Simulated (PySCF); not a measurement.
A series of related molecules.

All values: B3LYP/def2-SVPD (PySCF) at PBE0-D3(BJ)/def2-SVP geometries, gas phase, one conformer each. Core orbitals are frozen in the response; Δα² is half the sum of the squared differences of the principal polarisabilities. The calculation is non-relativistic, for germanium too.

Question: Rank by dipole moment, lowest first.
A. `[CH3:1][S:2][GeH2:3][PH2:4]` with C1–S2–Ge3–P4 -179°, S2–Ge3–P4–H -170° and -76°
B. `[CH3:1][O:2][C:3](=[O:4])[GeH2:5][S:6][CH3:7]` with C1–O2–C3–O4 1°, O2–C3–Ge5–S6 113°, C3–Ge5–S6–C7 62°
C. `[CH3:1][S:2][GeH2:3][CH:4]1[CH2:5][CH2:6]1` with C1–S2–Ge3–C4 -57°, S2–Ge3–C4–C5 91°

Answer: B (1.44 D), A (1.79 D), C (2.16 D).

Question: Rank by HOMO–LUMO gap, highest first.
A. `C[S][GeH2][PH2]`
B. `CO[C](=O)[GeH2][S]C`
C. `C[S][GeH2][CH]1CC1`

Answer: C (6.31 eV), A (6.04 eV), B (5.46 eV).

Question: Rank by polarisability anisotropy Δα, highest first.
A. `[CH3:1][S:2][GeH2:3][PH2:4]` with C1–S2–Ge3–P4 -179°, S2–Ge3–P4–H -170° and -76°
B. `[CH3:1][S:2][GeH2:3][CH:4]1[CH2:5][CH2:6]1` with C1–S2–Ge3–C4 -57°, S2–Ge3–C4–C5 91°
C. `[CH3:1][S:2][GeH2:3][NH2:4]` with C1–S2–Ge3–N4 -55°, S2–Ge3–N4–H 162° and -68°
D. `[CH3:1][S:2][GeH2:3][Cl:4]` with C1–S2–Ge3–Cl4 58°

Answer: A (6.42 Å³), B (4.33 Å³), D (3.17 Å³), C (2.83 Å³).

All values together:

| SMILES | change | formula | μ (D) | HOMO (eV) | LUMO (eV) | α (Å³) | Δα (Å³) | electrons | α per electron (Å³) | ΔSCF removal energy (eV) |
| --- | --- | --- | --- | --- | --- | --- | --- | --- | --- | --- |
| C[S][GeH3] | parent | CH6GeS | 1.46 | -6.57 | -0.43 | 10.15 | 3.11 | 60 | 0.169 | 8.95 |
| C[S][GeH2][Cl] | H on Ge replaced by Cl | CH5ClGeS | 1.71 | -7.03 | -1.05 | 11.90 | 3.17 | 76 | 0.157 | 9.34 |
| CO[C](=O)[GeH2][S]C | H on Ge replaced by COOCH3 | C3H8GeO2S | 1.44 | -6.55 | -1.09 | 14.69 | 4.12 | 90 | 0.163 | 8.64 |
| C[S][GeH2][NH2] | H on Ge replaced by NH2 | CH7GeNS | 1.86 | -6.52 | -0.11 | 11.25 | 2.83 | 68 | 0.165 | 8.87 |
| C[S][GeH2][PH2] | H on Ge replaced by PH2 | CH7GePS | 1.79 | -6.58 | -0.55 | 14.46 | 6.42 | 76 | 0.190 | 8.83 |
| C[S][GeH2][CH]1CC1 | H on Ge replaced by cPr | C4H10GeS | 2.16 | -6.39 | -0.08 | 14.85 | 4.33 | 82 | 0.181 | 8.57 |

Conformers: `[CH3:1][S:2][GeH2:3][Cl:4]` with C1–S2–Ge3–Cl4 58°; `[CH3:1][O:2][C:3](=[O:4])[GeH2:5][S:6][CH3:7]` with C1–O2–C3–O4 1°, O2–C3–Ge5–S6 113°, C3–Ge5–S6–C7 62°; `[CH3:1][S:2][GeH2:3][NH2:4]` with C1–S2–Ge3–N4 -55°, S2–Ge3–N4–H 162° and -68°; `[CH3:1][S:2][GeH2:3][PH2:4]` with C1–S2–Ge3–P4 -179°, S2–Ge3–P4–H -170° and -76°; `[CH3:1][S:2][GeH2:3][CH:4]1[CH2:5][CH2:6]1` with C1–S2–Ge3–C4 -57°, S2–Ge3–C4–C5 91°.

Q: Give the shifts from the parent, `C[S][GeH3]`.

A: 
| SMILES | change in μ (D) | change in HOMO (eV) | change in LUMO (eV) | change in mean α (Å³) | change in ionisation energy (eV) |
| --- | --- | --- | --- | --- | --- |
| C[S][GeH2][Cl] | +0.25 | -0.46 | -0.62 | +1.75 | +0.39 |
| CO[C](=O)[GeH2][S]C | -0.02 | +0.02 | -0.66 | +4.54 | -0.31 |
| C[S][GeH2][NH2] | +0.40 | +0.05 | +0.32 | +1.10 | -0.08 |
| C[S][GeH2][PH2] | +0.33 | -0.01 | -0.12 | +4.31 | -0.12 |
| C[S][GeH2][CH]1CC1 | +0.70 | +0.18 | +0.35 | +4.70 | -0.38 |

Q: By how much does the ΔSCF value exceed −ε(HOMO) over the species that have both?

A: By 2.09 to 2.38 eV, 2.26 eV on average, over 6 species.

Run times: 6 timed runs behind this (TDDFT B3LYP/def2-SVPD; inputs of 9 to 16 atoms) took 30 s to 3 min of wall time each (median 67 s), on one thread of Arm Neoverse N1 or Arm Neoverse V2. The hosts were shared, so the times are rough.
